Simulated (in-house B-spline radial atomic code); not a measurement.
Configurations of Rf⁸⁺, with energies counted from [Rn] 5f10. Level of theory: Dirac-Hartree-Fock, average of configuration, Fermi nucleus of rms radius 5.95324 fm; calculated with a radial B-spline atomic code at the basis-set limit. Energies include first-order Breit, QED and recoil terms.

Occupations are held fixed; configurations that lie above the ionisation limit could autoionise.

```
                  configuration  E - E(ref) (eV)  highest orbital  its <r> (bohr)
    [Xe] 4f14 5d10 5f11 6s2 6p5           7.2509            6p3/2           1.348
[Xe] 4f14 5d10 5f10 6s2 6p5 7d1           94.937            7d5/2            3.08
                   [Rn] 5f9 8p1           101.83            8p3/2            4.07
[Xe] 4f14 5d10 5f10 6s2 6p5 9s1           115.62            9s1/2            5.23
                  [Rn] 5f9 10s1           122.32           10s1/2           7.245
[Xe] 4f14 5d10 5f10 6s2 6p5 7g1           126.71            7g7/2           6.196
                  [Rn] 5f9 10d1           128.14           10d5/2           9.111
 [Xe] 4f14 5d9 5f10 6s2 6p6 8s1           262.59            8s1/2           3.505
 [Xe] 4f14 5d9 5f10 5g1 6s2 6p6           269.11            5g7/2           2.575
```

Q: Order these further configurations by energy, lowest first.
A. [Rn] 5f9 10g1
B. [Xe] 4f14 5d10 5f10 6s2 6p5 8d1
C. [Rn] 5f9 7g1
D. [Rn] 5f9 7s1
E. [Xe] 4f14 5d9 5f10 6s2 6p6 9g1

A: D (57.78 eV), B (114.2 eV), C (123.27 eV), A (135.94 eV), E (301.18 eV).

Q: How far above the reference does [Xe] 4f14 5d10 5f10 6s2 6p5 9g1 lie?

A: 136.42 eV; its least bound orbital is 9g7/2 with <r> = 11.24 bohr.

Q: How far above the reference does [Xe] 4f14 5d9 5f10 6s2 6p6 6g1 lie?

A: 282.62 eV; its least bound orbital is 6g7/2 with <r> = 4.116 bohr.

Q: How far above the reference does [Xe] 4f14 5d10 5f10 6s2 6p5 10g1 lie?

A: 139.25 eV; its least bound orbital is 10g7/2 with <r> = 14.28 bohr.

Run times: 19 timed runs behind this took 1.7 to 2.6 s of wall time each (median 2.1 s), on one thread (processor not recorded).
